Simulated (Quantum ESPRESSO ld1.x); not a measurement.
Species: the neptunium ion Np+. Configuration: [Rn] 5f4 6d1 7s1 (the NIST ground configuration).

All-electron calculation, scalar-relativistic Kohn-Sham, LDA (Slater exchange, Perdew-Zunger correlation), spin-polarised, spherical densities, point nucleus, Perdew-Zunger self-interaction correction; open shells are filled with parallel spins first. Program: ld1.x of Quantum ESPRESSO 7.5.

Energy parts (eV):
| part | energy |
|---|---|
| total | -783125.0 |
| kinetic | 926458.9 |
| electron-nucleus | -1986379.3 |
| Hartree | 290227.4 |
| exchange-correlation | -13432.1 |

Orbitals (lengths in bohr, moments of r in powers of bohr; <r^-3> diverges for s and p1/2):
orbital	occ.	eigenvalue (eV)	<r^2>	<1/r>	<r^-3>	<r^4>
1s up	1	-119958	0.0002530	125.5	-	1.835e-07
1s down	1	-119958	0.0002530	125.5	-	1.835e-07
2s up	1	-22538.6	0.003786	29.54	-	0.00002516
2s down	1	-22538.6	0.003786	29.54	-	0.00002516
2p up	3	-18710.6	0.003401	24.50	49840	0.00002310
2p down	3	-18710.6	0.003401	24.50	49840	0.00002310
3s up	1	-5734.68	0.02427	10.87	-	0.0008891
3s down	1	-5734.30	0.02427	10.87	-	0.0008891
3p up	3	-4666.34	0.02615	9.455	12110	0.001070
3p down	3	-4665.95	0.02615	9.456	12120	0.001070
3d up	5	-3770.22	0.02174	8.769	1336	0.0008230
3d down	5	-3769.90	0.02174	8.769	1336	0.0008229
4s up	1	-1487.51	0.1119	4.748	-	0.01792
4s down	1	-1487.21	0.1119	4.748	-	0.01792
4p up	3	-1137.02	0.1312	4.160	3204	0.02509
4p down	3	-1136.74	0.1312	4.160	3204	0.02508
4d up	5	-792.438	0.1429	3.760	322.2	0.03139
4d down	5	-792.138	0.1428	3.760	322.2	0.03136
4f up	7	-431.785	0.1408	3.422	72.59	0.03520
4f down	7	-431.376	0.1407	3.423	72.60	0.03511
5s up	1	-345.844	0.4771	2.151	-	0.3194
5s down	1	-344.560	0.4757	2.155	-	0.3175
5p up	3	-235.781	0.6095	1.850	771.4	0.5314
5p down	3	-234.151	0.6073	1.855	775.8	0.5276
5d up	5	-121.782	0.8478	1.536	63.31	1.088
5d down	5	-119.799	0.8443	1.541	63.79	1.080
5f up	4	-18.1864	2.330	0.9720	6.344	11.76
5f down	0	-15.9470	2.398	0.9661	6.294	12.82
6s up	1	-63.1271	2.305	0.9214	-	7.659
6s down	1	-60.9139	2.320	0.9179	-	7.769
6p up	3	-35.8337	3.569	0.7288	125.4	19.18
6p down	3	-33.8793	3.607	0.7239	123.0	19.64
6d up	1	-11.6536	9.624	0.4432	4.692	158.3
6d down	0	-10.0460	10.32	0.4319	4.399	189.8
7s up	1	-12.3828	14.88	0.3449	-	326.1
7s down	0	-10.9424	15.95	0.3349	-	384.3

The highest occupied level is 6d up at -11.654 eV. The configuration is held as typed, so some empty levels lie below it. Summed over all electrons, <r^2> = 77.90 bohr^2, which gives a Langevin (diamagnetic) susceptibility term of -61.7 x 10^-6 cm^3/mol. Spin moment in Bohr magnetons: 6. The density falls to 0.001 e/bohr^3 at r = 4.71 bohr. For comparison, the ionisation energy in NIST's Atomic Spectra Database is 11.5 eV (semi-empirical). In exact Kohn-Sham theory the highest level is minus the ionisation energy, but local and semilocal functionals leave it too shallow, through self-interaction and a potential that decays too fast; potentials with the right tail come closer.

Beside tabulated values, note that scalar-relativistic runs lack spin-orbit coupling.

Run time: the calculation behind this took 10 s of wall time on one thread (processor not recorded).
